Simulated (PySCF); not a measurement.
A species of formula C5H9F3P2 has this rotational fingerprint, computed with PBE0/pcSseg-1 in PySCF (dipole) on a GFN2-xTB geometry, gas phase:

```
Rotational constants : A = 1617, B = 543.4, C = 463.4 MHz
Dipole components    : |μa| = 2.50 D, |μb| = 0.54 D, |μc| = 0.17 D
Inertial defect      : -152.10 u·Å²
κ                    : -0.86
```

Problem. Which candidate fits, each taken in the one conformer that was computed?
A. `[CH3:1][P:2]([CH3:3])[CH2:4]/[P:5]=[CH:6]\[C:7]([F:8])([F:9])[F:10]` with C1–P2–C4–P5 78°, P2–C4–P5–C6 85°
B. `[CH3:1][CH:2]([CH3:3])[CH2:4]/[P:5]=[P:6]\[C:7]([F:8])([F:9])[F:10]` with C1–C2–C4–P5 -172°, C2–C4–P5–P6 -173°
C. `CC(C)(C)/P=P/C(F)(F)F`
D. `[F:1][C:2]([F:3])([F:4])[P:5]([CH2:6][PH2:7])[CH:8]1[CH2:9][CH2:10]1` with C2–P5–C6–P7 176°, P5–C6–P7–H -50° and 42°, C2–P5–C8–C9 153°
E. `[CH3:1][P:2]([CH2:3][CH2:4][PH2:5])[C:6]([F:7])=[C:8]([F:9])[F:10]` with C1–P2–C3–C4 71°, P2–C3–C4–P5 51°, C3–C4–P5–H 34° and -58°, C1–P2–C6–F7 -13°

Solution. B. It is CC(C)C/P=P\C(F)(F)F, an asymmetric top, point group C1. The candidates at the same level (rigid rotor, commonest isotopes):

```tsv
SMILES	A (MHz)	B (MHz)	C (MHz)	μa (D)	μb (D)	μc (D)	Δ (u·Å²)	point group	rotor
CC(C)(C)/P=P/C(F)(F)F	2187	499.1	483.7	3.74	0.61	0.00	-198.88	Cs	near-prolate asymmetric top
CC(C)C/P=P\C(F)(F)F	1617	543.4	463.4	2.50	0.54	0.17	-152.10	C1	asymmetric top
CP(C)C/P=C\C(F)(F)F	1622	605.3	515.8	2.42	0.89	0.95	-166.62	C1	asymmetric top
CP(CCP)C(F)=C(F)F	1624	513.0	428.0	0.69	0.90	1.21	-115.71	C1	asymmetric top
FC(F)(F)P(CP)C1CC1	1164	765.8	526.9	1.27	1.72	0.37	-134.74	C1	asymmetric top
```

`FC(F)(F)P(CP)C1CC1` has B 41 % too high; `CP(C)C/P=C\C(F)(F)F` has B 11 % too high; `CP(CCP)C(F)=C(F)F` has C 8 % too low; `CC(C)(C)/P=P/C(F)(F)F` has A 35 % too high. No structure here is proved a minimum.

Cost: 5 timed runs behind this (PBE0/pcSseg-1 NMR shielding; inputs of 19 atoms) needed 41 to 84 s of wall time each (median 69 s), on one thread of Arm Neoverse V1 or Intel Xeon Platinum 8488C (where recorded). Some hosts were shared, so the times are rough.
